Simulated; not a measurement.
Species: Ga15Sb15H36 rod of 6 cages, charge 0, multiplicity 1, gas phase. Level: PBE-D3(BJ)/def2-SVP. def2 core potentials replace the inner electrons of Sb. 1 Ha = 27.2114 eV.

```
state (all at the geometry of the parent)  total energy (Ha)
-----------------------------------------  -----------------
parent, N electrons                             -32490.78465
N − 1 electrons                                 -32490.55438
N + 1 electrons                                 -32490.86197
```

The Kohn–Sham HOMO–LUMO gap of the parent is 1.62 eV, and the atom farthest from the centroid lies 9.8 Å from it.

Work out the vertical ionisation energy, the vertical electron affinity and the fundamental gap. Read what the fundamental gap exceeds the Kohn–Sham gap by as a charging energy e²/C, and give C and the radius of a conducting sphere of that capacitance.

IE = E(N − 1) − E(N) = 0.23027 Ha = 6.27 eV. EA = E(N) − E(N + 1) = 0.07732 Ha = 2.10 eV. Both are measured against an electron at rest far away. Fundamental gap IE − EA = 4.17 eV. The basis has no diffuse functions, which puts the anion too high, so the affinity is too small and the gap too large. Charging energy U = 4.17 − 1.62 = 2.55 eV. C = e²/U = 0.1602 aF·eV / 2.55 eV = 0.063 aF. A sphere has C = 4πε₀R, so R = 14.40 eV·Å / U = 5.6 Å, against 9.8 Å to the farthest nucleus. The reading is a model: it holds as far as a semilocal functional adds the electron as a classical charge, and a dielectric around the species lowers U.
